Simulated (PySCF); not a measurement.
Work out the structure from these simulated measurements.

Elements present: Al, C, F, H and N. Monoisotopic mass: 125.0033 u.

| Property | Result |
| --- | --- |
| Triplet | lowest triplet excitation (Tamm–Dancoff): 6.45 eV [TDA B3LYP/def2-SVPD] |
| Rotational structure | rotational constants A, B, C: 3.232, 1.022, 1.021 GHz [PBE0-D3(BJ)/def2-SVP] |
| Polarisability | 51.7 au [B3LYP/def2-SVPD] |
| 13C NMR | chemical shifts (computed TMS as zero) by class: 141.9 (1 C), 26.1 (1 C) ppm [GIAO B3LYP/pcSseg-1 (pcSseg-2 on Al)] |
| Dipole | 9.48 D [B3LYP/def2-SVPD] |
| UV, strongest line | among the 15 lowest singlet transitions: S8 at 7.70 eV (161 nm, f = 0.123) [TDDFT B3LYP/def2-SVPD] |
| XPS | C1s 294.3, C1s 294.7, N1s 408.7, F1s 691.1 (×3), Al1s 1567.9 eV [ΔSCF SCAN, pcX-2 on the ionised atom, pcseg-1 elsewhere, spin-free X2C] |
| 1H NMR | chemical shifts (computed TMS as zero) by class: 3.41 (3 H) ppm [GIAO B3LYP/pcSseg-1 (pcSseg-2 on Al)] |
| UV, first state | lowest singlet excitation: 7.16 eV (173 nm, f = 0.005 summed over 2 states within 0.01 eV) [TDDFT B3LYP/def2-SVPD] |
| NMR, other nuclei | isotropic shieldings of nuclei other than C and H, by class: 84 (1 N), 349 (3 F), 511 (1 Al) ppm [GIAO B3LYP/pcSseg-1 (pcSseg-2 on Al)] |

Gas-phase values; electronic properties from PySCF, density fitting. Levels stand in brackets. Isolated species at its PBE0-D3(BJ)/def2-SVP geometry, gas phase. NMR values are class means; diastereotopic atoms form classes of their own.

Q: Which formula fits the mass and the elements?

A: C2H3AlF3N (calculated 125.0033). No other formula that holds each of these elements comes within 0.0003 u with a fitting electron parity and a possible valence count.

Q: Give a SMILES that accounts for the data.

A: 2 carbons fall into 2 classes; from least to most shielded: carbon bonded to Al and N (141.9 ppm), carbon bonded to N and 3 H (26.1 ppm). All hydrogens form one class (3.41 ppm): hydrogen on carbon. The other shieldings belong to: 84 ppm, nitrogen bonded to 2 C; 349 ppm, fluorine bonded to Al; 511 ppm, aluminium bonded to C and 3 F. The core levels belong to: C1s 294.3 eV, carbon bonded to Al and N; C1s 294.7 eV, carbon bonded to N and 3 H; N1s 408.7 eV, nitrogen bonded to 2 C; F1s 691.1 eV, fluorine bonded to Al; Al1s 1567.9 eV, aluminium bonded to C and 3 F. One atom of each topological class was ionised and stands for its class. The hole state at 294.3 eV has ⟨S²⟩ = 0.83 against 0.75, so that value is less sure. By its constants the optimised geometry is a nearly prolate symmetric top. Structure: Al(CNMe)F3 (`C[N+]#[C-]->[Al]([F])([F])[F]`). The assignments are read from this structure; whether some other isomer fits the data as well wasn't checked.

Run times: 4 timed runs behind this (inputs of 10 atoms) took 13 to 38 s of wall time each, on one thread of Arm Neoverse V1. Among them: B3LYP/pcSseg-1 Al:pcSseg-2 NMR shielding, 13 s; TDDFT B3LYP/def2-SVPD, 30 s; PBE0-D3(BJ)/def2-SVP geometry optimisation, 35 s. Each time covers all that its run computed. The hosts were shared with other jobs, which can slow a run.
